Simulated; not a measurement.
The multiplicity was assumed; other spin states weren't computed.

B3LYP has the VWN-RPA correlation part, as in Gaussian. 

Cartesian coordinates (Å):
```xyz
58

Ti    -0.0003     0.0000     0.8443
N      1.9945    -0.0004     0.2165
N      2.3986     2.3976     0.1103
C      2.7931     1.1276     0.1307
C      2.7926    -1.1288     0.1307
C      4.1901     0.7083     0.0129
C      4.1898    -0.7101     0.0129
C      5.3847     1.4335    -0.1020
C      5.3841    -1.4358    -0.1020
C      6.5795     0.7061    -0.2085
C      6.5792    -0.7089    -0.2085
H      5.3702     2.5330    -0.1046
H      5.3692    -2.5353    -0.1046
H      7.5367     1.2424    -0.2938
H      7.5361    -1.2456    -0.2938
N      0.0003     1.9946     0.2159
N     -2.3976     2.3986     0.1089
C     -1.1277     2.7931     0.1295
C      1.1287     2.7927     0.1302
C     -0.7083     4.1901     0.0113
C      0.7101     4.1898     0.0117
C     -1.4335     5.3846    -0.1044
C      1.4358     5.3840    -0.1036
C     -0.7061     6.5794    -0.2111
C      0.7090     6.5791    -0.2107
H     -2.5330     5.3702    -0.1073
H      2.5353     5.3691    -0.1058
H     -1.2423     7.5365    -0.2969
H      1.2457     7.5360    -0.2962
N     -1.9947     0.0004     0.2153
N     -2.3986    -2.3976     0.1089
C     -2.7932    -1.1276     0.1291
C     -2.7927     1.1288     0.1291
C     -4.1902    -0.7083     0.0105
C     -4.1899     0.7101     0.0105
C     -5.3846    -1.4335    -0.1052
C     -5.3840     1.4358    -0.1052
C     -6.5794    -0.7061    -0.2123
C     -6.5791     0.7089    -0.2123
H     -5.3702    -2.5330    -0.1078
H     -5.3691     2.5353    -0.1078
H     -7.5365    -1.2424    -0.2982
H     -7.5360     1.2456    -0.2982
N     -0.0005    -1.9946     0.2159
N      2.3975    -2.3986     0.1103
C      1.1276    -2.7931     0.1302
C     -1.1288    -2.7927     0.1295
C      0.7083    -4.1901     0.0117
C     -0.7101    -4.1898     0.0113
C      1.4336    -5.3846    -0.1036
C     -1.4358    -5.3840    -0.1044
C      0.7062    -6.5794    -0.2107
C     -0.7089    -6.5791    -0.2111
H      2.5331    -5.3702    -0.1058
H     -2.5353    -5.3691    -0.1073
H      1.2425    -7.5365    -0.2962
H     -1.2455    -7.5360    -0.2970
O     -0.0007     0.0000     2.4581
```
Charge 0, spin multiplicity 1.

Q: Predict the LUMO, charge on the central atom (Mulliken), HOMO, total energy and vertical electron affinity (Delta-SCF) from B3LYP-D3(BJ)/def2-SVP // PBE-D3(BJ)/def2-SVP run with an electronic-structure code.

A: 
The LUMO is -3.23 eV and the charge on the central atom (Mulliken) is 0.97 e. The HOMO is -5.35 eV and the total energy comes out as -2590.8604 Ha. The vertical electron affinity (Delta-SCF) comes out as 2.14 eV.
